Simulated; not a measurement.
Results of a calculation; reference values are marked as such.
Species: Cd4+. Configuration: [Kr] 4d8 (the NIST ground configuration).

Code: a radial shooting solver on a logarithmic mesh with Libxc functionals. Model: Dirac Kohn-Sham, Wu-Cohen GGA, spin-unpolarised, spherical densities, finite nucleus; open shells fill j = l - 1/2 first; Fermi nuclear charge, rms radius 4.6087 fm.

Energy parts (Ry):
| part | energy |
|---|---|
| total | -11181.72416 |
| kinetic | 11725.34834 |
| electron-nucleus | -26956.69321 |
| Hartree | 4354.08240 |
| exchange-correlation | -304.46169 |

Orbitals (lengths in bohr, moments of r in powers of bohr; <r^-3> diverges for s and p1/2; r(90%) holds 90 % of the orbital's charge):
orbital  occ.  eigenvalue (Ry)  <r^-3>  r(90%)   <1/r>
1s1/2       2        -1952.098       -  0.0546   50.63
2s1/2       2        -293.2006       -   0.203   11.69
2p1/2       2        -273.3000       -   0.182   11.67
2p3/2       4        -259.1525    3751   0.189   10.94
3s1/2       2        -57.91863       -   0.528   4.104
3p1/2       2        -49.93673       -   0.527   4.012
3p3/2       4        -47.40929   682.0   0.542   3.832
3d3/2       4        -33.26214   105.6   0.526   3.672
3d5/2       6        -32.74835   99.15   0.531   3.625
4s1/2       2        -11.70666       -    1.26   1.597
4p1/2       2         -9.11717       -    1.36   1.483
4p3/2       4         -8.67289   120.0    1.40   1.427
4d3/2       4         -4.62763   12.89    1.76   1.157
4d5/2       4         -4.56635   12.01    1.77   1.144
5s1/2       0         -3.23548       -    3.03  0.6158
5p1/2       0         -2.59660       -    3.43  0.5434
5p3/2       0         -2.52995   18.18    3.50  0.5290

The highest occupied level is 4d5/2 at -62.128 eV. Summed over all electrons, <r^2> = 22.88 bohr^2, which gives a Langevin (diamagnetic) susceptibility term of -18.1 x 10^-6 cm^3/mol. The electron density at the nucleus is 1.594e+05 e/bohr^3. For comparison, the ionisation energy in NIST's Atomic Spectra Database is 68 eV (theoretical). In exact Kohn-Sham theory the highest level is minus the ionisation energy, but local and semilocal functionals leave it too shallow, through self-interaction and a potential that decays too fast; potentials with the right tail come closer. The density falls to 0.001 e/bohr^3 at r = 2.85 bohr.

Beside tabulated values, note that spin-unpolarised runs miss the spin-polarisation part of the exchange energy of open shells.

The calculation behind this took 0.12 s (wall time) on one thread of Arm Neoverse V2. The host was shared, so the time is rough.
